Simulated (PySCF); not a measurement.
Cl$_{2}$OTi, triplet, geometry from GFN2-xTB (such geometries of metal compounds can be far from the true shape) (the multiplicity is a formal guess).

PySCF was given this input:
```python
from pyscf import gto, scf, mcscf
import numpy

mol = gto.Mole()
mol.atom = '''
    Ti   -0.253933    0.193549   -0.181697
    Cl    1.678470   -0.129388   -1.042363
    Cl   -0.693020   -0.621727    1.747484
    O    -1.395767    1.063860   -0.998716
'''
mol.basis = 'sto-3g'
mol.charge = 0
mol.spin = 2
mol.verbose = 4
mol.build()

mf = scf.ROHF(mol)
mf.kernel()
mc = mcscf.CASSCF(mf, 7, 6)
mc.kernel()
occ = numpy.linalg.eigvalsh(mc.fcisolver.make_rdm1(mc.ci, mc.ncas, mc.nelecas))[::-1]
ss = mc.fcisolver.spin_square(mc.ci, mc.ncas, mc.nelecas)[0]
print('natural occupations', occ.round(4), ' <S^2>', round(ss, 4))
```

Question: What is the computed natural occupations of the active orbitals (PySCF with CASSCF(6,7)/STO-3G)?

Answer: 1.99, 1.99, 1.00, 1.00, 0.01, 0.01, 0.00

Question: Give the SCF-reference dipole moment at the level CASSCF(6,7)/STO-3G.

Answer: 2.60 D

Question: Give the number of basis functions at the level CASSCF(6,7)/STO-3G.

Answer: 41

Question: Predict the nuclear repulsion energy from CASSCF(6,7)/STO-3G.

Answer: 326.3914 Eh

Question: Estimate the total energy that CASSCF(6,7)/STO-3G returns for this input.

Answer: -1823.0096 Eh

Question: Estimate the SCF-reference Mulliken (on the basis functions themselves) charges in atom order that CASSCF(6,7)/STO-3G returns for this input.

Answer: Ti1 0.84, Cl2 -0.34, Cl3 -0.34, O4 -0.16

These values belong to the state on which the SCF converged, which isn't shown to be the lowest.
